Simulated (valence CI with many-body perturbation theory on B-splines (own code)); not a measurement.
**Lr XXI: calculated level list**

Level of theory: valence CI with perturbative core correlation (CI+MBPT): five valence electrons over a frozen Dirac-Fock core [Xe] 4f14 5d10, a basis of 7 s, 7 p, 7 d, 7 f, 4 g, 2 h functions for each j, with the one-electron correlation potential Σ1, the two-electron term Σ2, the three-electron term Σ3, Breit, model QED; selected CI, second order for the rest, scaled by the run's own slope (own B-spline code, finite nucleus).

No measured levels were compared; by estimate terms of the open shell hold to a few per cent of their energy, and close levels can change places. Among the levels kept, up to 1500 cm⁻¹ of a level comes from second order outside the variational space, and about a tenth of that is noise between levels of different J, which matters for small intervals.

Levels 1 to 45 of 212, with energies above the lowest level, (5f5/2^3 6s^2) J=9/2. "Leading %" is the weight of the configuration and term that name the level; weights of strongly mixed levels are sums over their largest components and can fall short. In the jj column 3d3/2^4 stands for four electrons in 3d with j = 3/2.

| No. | Configuration | Term | J | E (cm⁻¹) | Leading % | g | Second component | Leading jj |
| --- | --- | --- | --- | --- | --- | --- | --- | --- |
| 1 | 5f3 6s2 | 4I° | 9/2 | 0.0 | 68 | 0.791 | 26 % 5f3 6s2 2H° | 5f5/2^3 6s^2 (92 %) |
| 2 | 5f3 6s2 | 4F° | 3/2 | 19243 | 40 | 0.769 | 37 % 5f3 6s2 2D° | 5f5/2^3 6s^2 (92 %) |
| 3 | 5f3 6s2 | 4I° | 11/2 | 27382 | 89 | 0.976 | 9 % 5f3 6s2 2H° | 5f5/2^2 5f7/2 6s^2 (96 %) |
| 4 | 5f3 6s2 | 4G° | 5/2 | 32126 | 50 | 0.776 | 25 % 5f3 6s2 2F° | 5f5/2^3 6s^2 (86 %) |
| 5 | 5f3 6s2 | 2G° | 9/2 | 39736 | 34 | 1.009 | 22 % 5f3 6s2 4I° | 5f5/2^2 5f7/2 6s^2 (91 %) |
| 6 | 5f3 6s2 | 4I° | 13/2 | 43680 | 60 | 1.046 | 33 % 5f3 6s2 2K° | 5f5/2^2 5f7/2 6s^2 (74 %) |
| 7 | 5f3 6s2 | 4S° | 3/2 | 45244 | 43 | 1.364 | 27 % 5f3 6s2 4F° | 5f5/2^2 5f7/2 6s^2 (95 %) |
| 8 | 5f3 6s2 | 4F° | 5/2 | 45629 | 64 | 0.966 | 19 % 5f3 6s2 4G° | 5f5/2^2 5f7/2 6s^2 (94 %) |
| 9 | 5f3 6s2 | 2G° | 7/2 | 47676 | 49 | 1.012 | 29 % 5f3 6s2 4F° | 5f5/2^2 5f7/2 6s^2 (96 %) |
| 10 | 5f3 6s2 | 2K° | 15/2 | 54783 | 42 | 1.078 | 32 % 5f3 6s2 4I° | 5f5/2^2 5f7/2 6s^2 (76 %) |
| 11 | 5f3 6s2 | 4G° | 7/2 | 54958 | 62 | 1.066 | 25 % 5f3 6s2 4F° | 5f5/2^2 5f7/2 6s^2 (90 %) |
| 12 | 5f3 6s2 | 2H° | 11/2 | 62523 | 41 | 1.068 | 33 % 5f3 6s2 2I° | 5f5/2^2 5f7/2 6s^2 (84 %) |
| 13 | 5f3 6s2 | 4D° | 3/2 | 62571 | 42 | 1.056 | 32 % 5f3 6s2 2D° | 5f5/2^2 5f7/2 6s^2 (85 %) |
| 14 | 5f3 6s2 | 4D° | 1/2 | 62774 | 55 | 0.290 | 43 % 5f3 6s2 2P° | 5f5/2^2 5f7/2 6s^2 (96 %) |
| 15 | 5f3 6s2 | 4D° | 5/2 | 62997 | 40 | 1.140 | 35 % 5f3 6s2 2D° | 5f5/2^2 5f7/2 6s^2 (91 %) |
| 16 | 5f3 6s2 | 4F° | 9/2 | 66187 | 34 | 1.142 | 24 % 5f3 6s2 2H° | 5f5/2^2 5f7/2 6s^2 (57 %) |
| 17 | 5f3 6s2 | 2K° | 13/2 | 66901 | 55 | 1.007 | 38 % 5f3 6s2 4I° | 5f5/2 5f7/2^2 6s^2 (76 %) |
| 18 | 5f3 6s2 | 4G° | 9/2 | 75947 | 39 | 1.074 | 36 % 5f3 6s2 2H° | 5f5/2 5f7/2^2 6s^2 (87 %) |
| 19 | 5f3 6s2 | 2G° | 7/2 | 77914 | 46 | 1.050 | 42 % 5f3 6s2 4F° | 5f5/2 5f7/2^2 6s^2 (95 %) |
| 20 | 5f3 6s2 | 2L° | 15/2 | 77959 | 51 | 1.064 | 48 % 5f3 6s2 4I° | 5f5/2 5f7/2^2 6s^2 (58 %) |
| 21 | 5f3 6s2 | 2H° | 11/2 | 80360 | 70 | 1.067 | 16 % 5f3 6s2 2I° | 5f5/2 5f7/2^2 6s^2 (79 %) |
| 22 | 5f3 6s2 | 2D° | 3/2 | 80932 | 33 | 1.243 | 30 % 5f3 6s2 4S° | 5f5/2 5f7/2^2 6s^2 (89 %) |
| 23 | 5f3 6s2 | 2D° | 5/2 | 87347 | 72 | 1.182 | 16 % 5f3 6s2 4F° | 5f5/2 5f7/2^2 6s^2 (94 %) |
| 24 | 5f3 6s2 | 2H° | 9/2 | 90432 | 55 | 1.043 | 19 % 5f3 6s2 4G° | 5f5/2 5f7/2^2 6s^2 (76 %) |
| 25 | 5f3 6s2 | 4D° | 7/2 | 91618 | 79 | 1.352 | 11 % 5f3 6s2 2F° | 5f5/2 5f7/2^2 6s^2 (54 %) |
| 26 | 5f3 6s2 | 2P° | 1/2 | 91843 | 55 | 0.370 | 43 % 5f3 6s2 4D° | 5f5/2 5f7/2^2 6s^2 (95 %) |
| 27 | 5f3 6s2 | 4G° | 11/2 | 92215 | 46 | 1.123 | 30 % 5f3 6s2 2I° | 5f5/2 5f7/2^2 6s^2 (89 %) |
| 28 | 5f3 6s2 | 2I° | 13/2 | 96040 | 87 | 1.060 | 11 % 5f3 6s2 2K° | 5f5/2 5f7/2^2 6s^2 (96 %) |
| 29 | 5f3 6s2 | 2D° | 3/2 | 97836 | 44 | 1.018 | 35 % 5f3 6s2 4D° | 5f5/2 5f7/2^2 6s^2 (90 %) |
| 30 | 5f3 6s2 | 2L° | 17/2 | 99526 | 99 | 1.057 |  | 5f5/2 5f7/2^2 6s^2 (99 %) |
| 31 | 5f3 6s2 | 2F° | 5/2 | 102980 | 49 | 1.007 | 32 % 5f3 6s2 4D° | 5f5/2 5f7/2^2 6s^2 (94 %) |
| 32 | 5f3 6s2 | 2K° | 15/2 | 108650 | 56 | 1.061 | 24 % 5f3 6s2 2L° | 5f7/2^3 6s^2 (78 %) |
| 33 | 5f3 6s2 | 2G° | 9/2 | 109520 | 62 | 1.126 | 16 % 5f3 6s2 4F° | 5f7/2^3 6s^2 (68 %) |
| 34 | 5f3 6s2 | 2G° | 7/2 | 117330 | 57 | 1.001 | 30 % 5f3 6s2 2F° | 5f5/2 5f7/2^2 6s^2 (48 %) |
| 35 | 5f2 6s2 6p | 4I° | 9/2 | 118770 | 54 | 0.832 | 31 % 5f2 6s2 6p 2H° | 5f5/2^2 6s^2 6p1/2 (95 %) |
| 36 | 5f3 6s2 | 2F° | 7/2 | 119610 | 65 | 1.094 | 16 % 5f3 6s2 2G° | 5f5/2 5f7/2^2 6s^2 (70 %) |
| 37 | 5f3 6s2 | 2D° | 3/2 | 122550 | 48 | 1.076 | 33 % 5f3 6s2 2P° | 5f7/2^3 6s^2 (93 %) |
| 38 | 5f3 6s2 | 2G° | 9/2 | 122910 | 68 | 1.064 | 23 % 5f3 6s2 2H° | 5f5/2 5f7/2^2 6s^2 (64 %) |
| 39 | 5f3 6s2 | 2H° | 11/2 | 123020 | 54 | 1.101 | 24 % 5f3 6s2 4G° | 5f7/2^3 6s^2 (86 %) |
| 40 | 5f3 6s2 | 2D° | 5/2 | 130300 | 56 | 1.123 | 21 % 5f3 6s2 2F° | 5f7/2^3 6s^2 (67 %) |
| 41 | 5f2 6s2 6p | 4G° | 5/2 | 134260 | 53 | 0.742 | 32 % 5f2 6s2 6p 2F° | 5f5/2^2 6s^2 6p1/2 (91 %) |
| 42 | 5f2 6s2 6p | 2G° | 7/2 | 135850 | 36 | 0.860 | 34 % 5f2 6s2 6p 4H° | 5f5/2^2 6s^2 6p1/2 (88 %) |
| 43 | 5f2 6s2 6p | 2D° | 3/2 | 144460 | 43 | 0.764 | 34 % 5f2 6s2 6p 4F° | 5f5/2^2 6s^2 6p1/2 (88 %) |
| 44 | 5f4 6s | 6I | 7/2 | 152870 | 68 | 0.531 | 26 % 5f4 6s 4H | 5f5/2^4 6s (73 %) |
| 45 | 5f2 6s2 6p | 4I° | 11/2 | 157690 | 51 | 0.999 | 17 % 5f2 6s2 6p 2I° | 5f5/2 5f7/2 6s^2 6p1/2 (98 %) |

Where two levels of one J and parity lie close, their mixing, g and order are uncertain.

The ionisation energy to 5f2 6s2 3H_4 of the next ion comes out as 439.2 eV (NIST: 459 ± 24 eV (theoretical)). All 212 levels together are meant to be complete up to 288460 cm⁻¹.

The calculation behind this took 30 min of wall time on one thread of Intel Xeon at 2.3 GHz. The host was shared with other jobs, which can slow a run.
